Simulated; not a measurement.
Isolated molecules relaxed with PBE0-D4/def2-TZVP; ΔE leaves out vibrations. CCSD(T)/CBS adds triple-zeta CCSD(T) − MP2 to the extrapolated MP2 energy (def2 sets, frozen cores). DFT in def2-TZVPP. B3LYP here is the variant with VWN-RPA as its local correlation; programs differ in this. For Ge outer-core shells are correlated without core-valence functions, which leaves a few kJ/mol of doubt a bond. Scalar relativity is left out up to krypton. One conformer a species, not always the lowest.

`C[SiH2][B](C)[AlH2]` + `C#C[SiH2][GeH3]` → `C[B]([AlH2])[GeH3]` + `C#C[SiH2][SiH2]C`  (redistribution)

| level | ΔE (kJ/mol) | difference from CCSD(T)/CBS |
| --- | --- | --- |
| PBE-D4 | 1.3 | 2.0 |
| ωB97X-V | 1.6 | 2.3 |
| ωB97M-V | 3.2 | 3.9 |
| B2PLYP | 1.3 | 2.0 |
| PBE | 1.3 | 2.0 |
| PBE0 | 1.5 | 2.2 |
| B3LYP | 2.0 | 2.7 |
| MP2/def2-TZVPP | -0.4 | 0.3 |
| MP2/def2-QZVPP | -0.7 | 0.0 |
| MP2/CBS(def2) | -1.2 | -0.5 |
| CCSD(T)/CBS | -0.7 | 0 |

Largest T1 diagnostic among the species: 0.013.

CCSD(T)/CBS has its own doubt, a few kJ/mol and more with outer-core shells, so smaller differences from it don't rank the levels.

Wall times of runs on species here (10 to 15 atoms): PBE-D4/def2-TZVPP single point (4 runs), 2.6 to 4 s each; CCSD(T)/def2-TZVPP single point (4 runs), 2.6 to 18 min each. They ran on 4 threads of various AMD EPYC and Arm Neoverse processors. The hosts were shared, so the times are rough. The program was a development build.
